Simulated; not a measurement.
A set of 12 reactions (substitution), with CCSD(T)/CBS values in kJ/mol:

```
                                                                                                              reaction      ΔE
                                                                          `C[SiH2]C(F)F` + HBr → `C[SiH2]C(F)Br` + H–F   -22.1
                                                       `FC[C@@H](F)[C@@H](F)OC(F)F` + `CBN` → `CBNCF` + `FCC(F)OC(F)F`    12.8
                                                                                   `CB(C)Cl` + `SBS` → `CSBS` + `CBCl`    60.0
                                                                    `C[Se][SiH2]O` + `CBCO` → `CBCOC` + `O[SiH2][SeH]`    25.7
                                                                `CC[N](C)[AlH2]` + `B1CN1` → `CCN1BC1` + `C[NH][AlH2]`   -20.7
`C[B-]1(O)OC(C(F)(F)F)=CC(C(F)(F)F)=[O+]1` + `[OH][Sn][Cl]` → `FC(F)(F)C1=CC(C(F)(F)F)=[O+][Sn-]([Cl])[O]1` + `CB(O)O`  -111.1
                             `C[S][Zn][NH2]` + `[OH][Ti]([F])([SH])[Cl]` → `C[O][Ti]([F])([SH])[Cl]` + `[NH2][Zn][SH]`     5.5
                                                                                 `N#CCOCF` + `OBO` → `N#COBO` + `COCF`    76.1
                                                                                  `COCF` + `OCCCF` → `FCCCOCF` + CH₃OH    -0.5
                                          `C[CH](C)[AlH][NH2]` + `[OH][GaH][OH]` → `CC(C)[O][GaH][OH]` + `[NH2][AlH2]`    48.4
                                                                             `CCC(=O)O` + `CBCS` → `CBCSC` + `CC(=O)O`    20.1
                                                              `CCCCCCCCC` + `[SiH3][TeH]` → `CC[Te][SiH3]` + `CCCCCCC`   -17.6
```

Isolated molecules relaxed with PBE0-D4/def2-TZVP; ΔE leaves out vibrations. CCSD(T)/CBS adds triple-zeta CCSD(T) − MP2 to the extrapolated MP2 energy (def2 sets, frozen cores). This one scheme is used for every species. DFT in def2-TZVPP. B3LYP here is the variant with VWN-RPA as its local correlation; programs differ in this. Elements past krypton have def2 core potentials. For Br, Ga, Se, Sn, Te, Ti outer-core shells are correlated without core-valence functions, which leaves a few kJ/mol of doubt a bond. Scalar relativity is left out up to krypton. Each species was taken in one conformer, which may not be the lowest. Close contacts that the SMILES don't draw, and that count in the energies: S···B 2.15 Å in `CBCS`.

Question: Give the mean, mean absolute and largest difference (level minus CCSD(T)/CBS, kJ/mol) for: r2SCAN-D4, PBE0-D4, B3LYP-D4, ωB97M-V, B2PLYP, PBE, HF/def2-TZVPP, MP2/def2-TZVPP, CCSD/def2-TZVPP, HF/def2-QZVPP, SCS-MP2/def2-QZVPP, HF/CBS(def2), MP2/CBS(def2), CCSD/CBS(def2). (Best estimate.)

Answer: Computed: 
```csv
level,mean,mean absolute,largest
r2SCAN-D4,0.6,3.9,13.5
PBE0-D4,0.6,3.3,-10.8
B3LYP-D4,-3.0,5.2,12.3
ωB97M-V,1.9,3.6,13.9
B2PLYP,-1.7,4.2,13.4
PBE,0.2,5.5,-14.2
HF/def2-TZVPP,-6.1,13.0,33.7
MP2/def2-TZVPP,1.0,2.6,6.9
CCSD/def2-TZVPP,0.6,3.5,11.0
HF/def2-QZVPP,-6.3,13.2,33.9
SCS-MP2/def2-QZVPP,-1.2,1.5,-3.2
HF/CBS(def2),-6.4,13.3,33.9
MP2/CBS(def2),0.1,3.5,-11.9
CCSD/CBS(def2),-0.2,1.7,-4.6
```

The largest T1 diagnostic in the set is 0.025, for `[OH][Ti]([F])([SH])[Cl]` (customary mark 0.02).

CCSD(T)/CBS is a level of theory with its own doubt, and the functionals carry their triple-zeta basis error, so these figures describe this set and don't rank the functionals.

Wall times of runs on species here (2 to 29 atoms): PBE0-D4/def2-TZVPP single point (47 runs), 0.15 to 13 s each on 2 to 11 threads, plus one NVIDIA H100 GPU for 10 of the runs; r2SCAN-D4/def2-TZVPP single point (47 runs), 0.5 to 13 s each on 2 to 11 threads, plus one NVIDIA H100 GPU for 10 of the runs; wB97M-V/def2-TZVPP single point (47 runs), 0.55 to 25 s each on 2 to 11 threads, plus one NVIDIA H100 GPU for 10 of the runs; MP2/def2-QZVPP single point (37 runs), 4.1 to 49 s each on 2 to 11 threads, plus one NVIDIA H100 GPU for 12 of the runs; CCSD(T)/def2-TZVPP single point (45 runs), 0.25 s to 9.5 min each on 2 to 11 threads, plus one NVIDIA H100 GPU for 13 of the runs; PBE0-D4/def2-TZVP vibrational analysis (30 runs), 1.2 s to 5.2 min each on 2 to 11 threads, plus one NVIDIA H100 GPU for 3 of the runs. They ran on various AMD EPYC, Arm Neoverse and Intel Xeon processors (where recorded). Some hosts and some GPUs were shared, so the times are rough. The program was a development build.
